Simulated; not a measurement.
Species: CH5O3Si, net charge -1, singlet state. It need not be the lowest isomer of its formula. Whether it binds its extra electron was not tested at this geometry. 
Coordinates optimised at B3LYP-D3(BJ)/def2-TZVP:
SMILES: [CH2-][Si](O)(O)O
```xyz
10

C      1.2827     0.8207    -1.0325
Si     0.0972     0.0310    -0.0100
O     -0.5237    -1.3585    -0.7634
O     -1.1980     1.0738     0.3356
O      0.4025    -0.5805     1.5349
H      1.6159     1.8297    -0.7931
H      2.0562     0.2281    -1.5192
H     -0.4980    -1.1873    -1.7101
H     -1.2871     1.6559    -0.4256
H     -0.3896    -0.9629     1.9266
```
Charge -1, spin multiplicity 1.

Parts of the frozen-core correlation energy in aug-cc-pV(D+d)Z (hartree). Frozen orbitals: 9; correlated occupied orbitals by spin: 16 and 16; virtual: 144 and 144. No spin-orbit coupling. Non-relativistic.

```tsv
term	value
reference (HF)	-554.47105
MP2 opposite-spin	-0.64679
MP2 same-spin	-0.23201
CCSD correlation	-0.90482
(T)	-0.02944
T1 diagnostic	0.015
largest doubles amplitude	0.021
```
